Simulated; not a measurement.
Reaction (substitution at a C–Si bond): `OC[SiH2][TeH]` + `NC=C=O` → `O=C=CNCO` + `[SiH3][TeH]`

Calculated with an electronic-structure code (gas phase, PBE0-D4/def2-TZVP geometries, no zero-point term in ΔE). CCSD(T)/CBS adds triple-zeta CCSD(T) − MP2 to the extrapolated MP2 energy (def2 sets, frozen cores). Functionals use def2-TZVPP. B3LYP here is the variant with VWN-RPA as its local correlation; programs differ in this. def2 core potentials past Kr. For Te outer-core shells are correlated without core-valence functions, which leaves a few kJ/mol of doubt a bond. Each species was taken in one conformer, which may not be the lowest.

```csv
level,ΔE (kJ/mol),difference from CCSD(T)/CBS
PBE-D4,32.8,2.4
r2SCAN-D4,30.0,-0.4
B3LYP-D4,30.3,-0.1
ωB97X-V,26.4,-4.0
B2PLYP,27.5,-2.9
r2SCAN,29.7,-0.7
B3LYP,27.4,-3.0
HF/def2-TZVPP,16.2,-14.2
MP2/def2-TZVPP,28.7,-1.7
SCS-MP2/def2-TZVPP,25.5,-4.9
CCSD(T)/def2-TZVPP,26.4,-4.0
HF/def2-QZVPP,16.2,-14.2
MP2/def2-QZVPP,31.0,0.6
SCS-MP2/def2-QZVPP,27.9,-2.5
HF/CBS(def2),16.2,-14.2
MP2/CBS(def2),32.7,2.3
CCSD(T)/CBS,30.4,0
```

Largest T1 diagnostic among the species: 0.015.

In def2-TZVPP, CCSD(T) changes the Hartree–Fock value by +10.1 kJ/mol (the triples alone add +0.8 kJ/mol) and MP2 changes it by +12.5 kJ/mol.

CCSD(T)/CBS has its own doubt, a few kJ/mol and more with outer-core shells, so smaller differences from it don't rank the levels.

Wall times of runs on species here (6 to 11 atoms): PBE-D4/def2-TZVPP single point (4 runs), 1.4 to 2.5 s each; r2SCAN-D4/def2-TZVPP single point (4 runs), 2.8 to 4.8 s each; MP2/def2-QZVPP single point (4 runs), 8.5 to 25 s each; CCSD(T)/def2-TZVPP single point (4 runs), 25 s to 4.1 min each. They ran on 2 to 4 threads of Arm Neoverse V1 or Arm Neoverse V2 (where recorded). Some hosts were shared with other jobs. The program was a development build.
